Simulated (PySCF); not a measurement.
# Two-component Hartree-Fock for Rf⁶⁸⁺ (rutherfordium, charge +68)

Start: [Kr]. Calculated with PySCF 2.14 in an uncontracted even-tempered set (15 s from 14 bohr⁻², ratio 2.8; 14 p from 18 bohr⁻², ratio 2.8; 9 d from 31 bohr⁻², ratio 2.8; 4 f from 76 bohr⁻², ratio 3): generalised Hartree-Fock with the X2C-1e Hamiltonian and a Gaussian nucleus; spin-orbit coupling (SO) screened by Boettger's factors.

| spinor shell | electrons | ε, screened SO (eV) | weight of nominal j (screened SO) | rms radius, screened SO (bohr) |
| --- | --- | --- | --- | --- |
| 1s1/2 | 2 | -162165.0 | 1.000 | 0.0125 |
| 2s1/2 | 2 | -35548.4 | 1.000 | 0.0508 |
| 2p1/2 | 2 | -34564.1 | 1.000 | 0.0419 |
| 3s1/2 | 2 | -12448.9 | 1.000 | 0.129 |
| 3p1/2 | 2 | -12014.4 | 1.000 | 0.122 |
| 3p3/2 | 4 | -10224.2 | 1.000 | 0.142 |
| 3d3/2 | 4 | -9589.4 | 1.000 | 0.122 |
| 3d5/2 | 6 | -9252.0 | 1.000 | 0.127 |
| 4s1/2 | 2 | -5906.9 | 1.000 | 0.270 |
| 4p1/2 | 2 | -5717.0 | 1.000 | 0.261 |
| 4p3/2 | 4 | -5116.5 | 1.000 | 0.286 |

(1) Where does 2p3/2 lie, and what is the 2p spin-orbit splitting (screened SO)?

```
   quantity   screened SO
E (hartree)  -34548.59000
        M_J             0
       ⟨J²⟩         0.000
       ⟨L²⟩         0.383
       ⟨S²⟩         0.383
```

Breit and QED terms are absent; they matter most for the inner s and p1/2 levels.

Densities and radii are taken from the X2C orbitals without a picture-change correction, which distorts them close to the nucleus.

Answers

(1) At -27373.3 eV, 7190.8 eV above 2p1/2.
